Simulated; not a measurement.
# One reagent, a row of partners

Four-centre ligand exchange: CH₄ meets different compounds of Si. Each row is one chosen step, not always the lowest open to these reactants.

Gas-phase electronic energies, without zero-point energy, by CCSD(T) at an estimated basis limit (MP2 extrapolated from triple and quadruple zeta, plus CCSD(T) − MP2 in triple zeta); the program, def2-TZVPP and QZVPP, frozen cores, on PBE0-D4/def2-TZVP structures. Extrapolation: Hartree–Fock as exp(−7.88 √X), correlation as X^−2.97. All energies, in eV, count from the separated reactants, without counterpoise correction; the start and end structures are the complexes reached by relaxing down from the saddle, and deeper ones may exist. Brackets give SMILES, or, where every atom is bracketed, only which atoms are joined. Steps whose reference was doubtful or whose search ended elsewhere are left out.

| reactants | products | broken | formed | start structure | saddle | end structure | saddle by PBE0-D4/TZ |
| --- | --- | --- | --- | --- | --- | --- | --- |
| Si₂H₆ ([SiH3][SiH3]) + CH₄ | CH₆Si ([CH3][SiH3]) + SiH₄ | C–H, Si–Si | C–Si, H–Si | -0.044 | 3.594 | 0.034 | 3.333 |
| SiH₄O₂ ([OH][SiH2][OH]) + CH₄ | CH₆OSi ([CH3][SiH2][OH]) + H₂O | C–H, O–Si | C–Si, H–O | -0.043 | 3.048 | 0.903 | 2.797 |
| SiH₃Cl ([SiH3][Cl]) + CH₄ | CH₆Si ([CH3][SiH3]) + HCl | Cl–Si, C–H | Cl–H, C–Si | -0.036 | 2.811 | 0.962 | 2.583 |
| SiNH₄Cl ([NH2][SiH2][Cl]) + CH₄ | CH₇NSi ([CH3][SiH2][NH2]) + HCl | Cl–Si, C–H | Cl–H, C–Si | -0.068 | 2.565 | 1.096 | 2.349 |
| SiH₃OF ([OH][SiH2][F]) + CH₄ | CH₆OSi ([CH3][SiH2][OH]) + HF | C–H, F–Si | C–Si, F–H | -0.046 | 3.035 | 1.214 | 2.744 |
| SiH₃F ([F][SiH3]) + CH₄ | CH₆Si ([CH3][SiH3]) + HF | C–H, F–Si | C–Si, F–H | -0.031 | ? | 1.284 | 2.767 |

Question: Fit a straight line of the saddle against the PBE0-D4 saddle to the 5 complete rows, and use it to predict the missing value.

Answer: Means: x̄ = 2.761, ȳ = 3.011. Σ(x − x̄)(y − ȳ) = 0.5538 and Σ(x − x̄)² = 0.5302, so the slope is 1.044 (correlation 1.00). For x = 2.767: y = 3.011 + 1.044 × (2.767 − (2.761)) = 3.017 eV. The calculation gives 3.061 eV, so the line misses by 0.044 eV.

Above its own start structure that saddle lies 3.091 eV.

Question: How do the PBE0-D4 saddles lie against the coupled-cluster estimate?

Answer: All lower, by 0.216 to 0.294 eV.

No T1 diagnostic of these runs exceeds 0.013.

For scale, one of the runs: CCSD(T)/def2-TZVPP, 258 basis functions, launched by `dft run in.yaml --threads 4 --pin off --events-out ev --progress --plain --max-ram 9574MiB`. The run took 100 s on 4 CPU threads of an Arm Neoverse V2 (shared host), with 5.7 GiB of host memory at its peak.
